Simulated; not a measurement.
All-electron atom: V II in [Ar] 3d3.75 4p0.25 (fractional occupations, a model configuration).

Calculated with a radial shooting solver on a logarithmic mesh with Libxc functionals: non-relativistic Kohn-Sham, revPBE, spin-polarised, spherical densities, point nucleus; open shells are filled with parallel spins first.

Energy parts (hartree):
| part | energy |
|---|---|
| total | -943.53559 |
| kinetic | 942.72576 |
| electron-nucleus | -2233.55771 |
| Hartree | 392.37683 |
| exchange-correlation | -45.08047 |

Orbitals (lengths in bohr, moments of r in powers of bohr; r(90%) holds 90 % of the orbital's charge):
| orbital | occ. | eigenvalue (hartree) | r(90%) | <r> | <1/r> |
|---|---|---|---|---|---|
| 1s up | 1 | -195.8641 | 0.119 | 0.06704 | 22.53 |
| 1s down | 1 | -195.8649 | 0.119 | 0.06704 | 22.53 |
| 2s up | 1 | -21.99768 | 0.483 | 0.3111 | 4.735 |
| 2s down | 1 | -21.95675 | 0.482 | 0.3106 | 4.742 |
| 2p up | 3 | -18.56558 | 0.452 | 0.2753 | 4.675 |
| 2p down | 3 | -18.53484 | 0.451 | 0.2747 | 4.681 |
| 3s up | 1 | -2.73041 | 1.44 | 0.9624 | 1.460 |
| 3s down | 1 | -2.60857 | 1.44 | 0.9626 | 1.458 |
| 3p up | 3 | -1.80637 | 1.59 | 1.030 | 1.332 |
| 3p down | 3 | -1.68452 | 1.60 | 1.032 | 1.329 |
| 3d up | 3.75 | -0.40374 | 2.57 | 1.459 | 0.9413 |
| 3d down | 0 | -0.29034 | 2.78 | 1.544 | 0.9095 |
| 4s up | 0 | -0.37594 | 4.68 | 3.136 | 0.4154 |
| 4p up | 0.25 | -0.23625 | 6.05 | 3.990 | 0.3230 |

The highest occupied level is 4p up at -6.429 eV. The configuration is held as typed, so some empty levels lie below it. The spin density at the nucleus is -0.7778 e/bohr^3 (1s -0.0012, 2s -0.9700, 3s 0.1935), a Fermi contact field of -40.8 T. Summed over all electrons, <r^2> = 25.70 bohr^2, which gives a Langevin (diamagnetic) susceptibility term of -20.4 x 10^-6 cm^3/mol. Spin moment in Bohr magnetons: 4. Virial ratio -V/T = 2.00086. The density falls to 0.001 e/bohr^3 at r = 3.75 bohr. The electron density at the nucleus is 8183 e/bohr^3.

Timing: the calculation behind this took 0.21 s of wall time on one thread (processor not recorded).
